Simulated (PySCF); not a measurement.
The aim was a calculation of C2H2Cl2, charge +1, doublet, geometry from GFN2-xTB (a state made from the parent by changing its charge; the spin is typed, not shown lowest) with PySCF with BHANDHLYP/6-31G.

Here is a job for PySCF.
```python
from pyscf import gto, scf, dft

mol = gto.Mole()
mol.atom = '''
    Cl    2.07813873    0.33716838    0.03168933
    C     0.57998433   -0.37188151   -0.00117140
    C    -0.57998433    0.37188151    0.00117140
    Cl   -2.07813873   -0.33716838   -0.03168933
    H     0.54589369   -1.45957907   -0.02495068
    H    -0.54589369    1.45957907    0.02495068
'''
mol.basis = '6-31g'
mol.charge = 1
mol.spin = 1
mol.verbose = 3
mol.build()

mf = dft.UKS(mol)
mf.xc = '0.5*HF + B88, LYP'
mf.kernel()
```

The log (banner, timings and long lists left out):

```
converged SCF energy = -1030.41489990507  <S^2> = 0.75703814  2S+1 = 2.0070258
```

Q: Diagnose this run.

A: The exchange weights add up to more than one. The run ends without an error, but with the wrong result: -1030.41490 Eh against -997.26867 Eh for the correct input (-33.15 Eh). Signs: functional in use 0.5*HF + B88, LYP in place of bhandhlyp; <S^2> 0.76 in place of 0.75. Mend: '0.5*HF + 0.5*B88, LYP'.
```diff
 mf = dft.UKS(mol)
-mf.xc = '0.5*HF + B88, LYP'
+mf.xc = 'bhandhlyp'
 mf.kernel()
```
